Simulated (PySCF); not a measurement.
Cards and structures have been mixed up. Pair them.

Structures:
1. `C(=C=C)=O`
2. `Fc1cncc(F)c1`
3. `C=C(C)O[SiH2]SC`

Card P (geometry GFN2-xTB):
* Rotational constants A, B, C: 3.882, 1.785, 1.223 GHz
* Static isotropic polarisability (CAM-B3LYP/def2-SVPD): 62.2 au
* Point group: C2v
* Strongest line among the 8 lowest singlet transitions (TDDFT CAM-B3LYP/def2-SVPD): S7 at 7.59 eV (163 nm, f = 0.456)
* HOMO energy (CAM-B3LYP/def2-SVPD): -9.09 eV
* Dipole moment (CAM-B3LYP/def2-SVPD): 0.77 D

Card Q (geometry GFN2-xTB):
* Rotational constants A, B, C: 296.434, 4.219, 4.160 GHz
* Static isotropic polarisability (CAM-B3LYP/def2-SVPD): 42.0 au
* Largest of the computed one-bond spin–spin couplings (means over like bonds) (B3LYP/pcJ-1): 13C–13C +206.3, 13C–1H +178.6 (×2), 13C–13C +134.3, 17O–13C +25.1 Hz
* Strongest line among the 8 lowest singlet transitions (TDDFT CAM-B3LYP/def2-SVPD): S8 at 8.39 eV (148 nm, f = 0.372)
* Dipole moment (CAM-B3LYP/def2-SVPD): 2.97 D

Card R (geometry GFN2-xTB):
- Rotational constants A, B, C: 4.444, 0.857, 0.783 GHz
- Static isotropic polarisability (PBE0/def2-SVPD): 99.3 au
- 13C chemical shifts (computed TMS as zero) by class (GIAO PBE0/pcSseg-1): 163.9 (1 C), 95.3 (1 C), 24.9 (1 C), 9.1 (1 C) ppm
- Lowest triplet excitation (Tamm–Dancoff) (TDA PBE0/def2-SVPD): 4.39 eV
- Point group: C1
- Lowest singlet excitation (TDDFT PBE0/def2-SVPD): 5.25 eV (236 nm, f = 0.002)
- Strongest line among the 8 lowest singlet transitions (TDDFT PBE0/def2-SVPD): S5 at 6.43 eV (193 nm, f = 0.060)

All species are isolated and taken at one optimised geometry, non-relativistic unless stated; the electronic structure was computed with PySCF and density fitting. NMR classes are plain means over equivalent atoms (diastereotopic ones count apart unless rotation or inversion swaps them), as if these changed places fast.

Which card belongs to which structure?

P = 2, Q = 1, R = 3. What ties each card to its structure:
- 1 (card Q), C3H2O, monoisotopic mass 54.0 u, 4 heavy atoms: an asymmetric top with C = 4.160 GHz, the highest such constant on the cards; polarisability 42.0 au for 28 electrons; dipole 2.97 D.
- 2 (card P), C5H3F2N, monoisotopic mass 115.0 u, 8 heavy atoms: an asymmetric top with C = 1.223 GHz; polarisability 62.2 au for 58 electrons; dipole 0.77 D.
- 3 (card R), C4H10OSSi, monoisotopic mass 134.0 u, 7 heavy atoms: 4 C in 4 classes; point group C1; the least shielded carbon (163.9 ppm) is a vinylic carbon bearing oxygen; an asymmetric top with C = 0.783 GHz, the lowest such constant on the cards; polarisability 99.3 au for 72 electrons.

Wall time of the runs: B3LYP/pcJ-1 indirect spin-spin coupling (6 atoms), 6.9 s; TDDFT CAM-B3LYP/def2-SVPD (2 runs, 6 to 11 atoms), 4.1 to 29 s each; PBE0/pcSseg-1 NMR shielding (17 atoms), 48 s; TDDFT PBE0/def2-SVPD (17 atoms), 83 s. They ran on one thread (processor not recorded). This isn't a like-for-like benchmark.
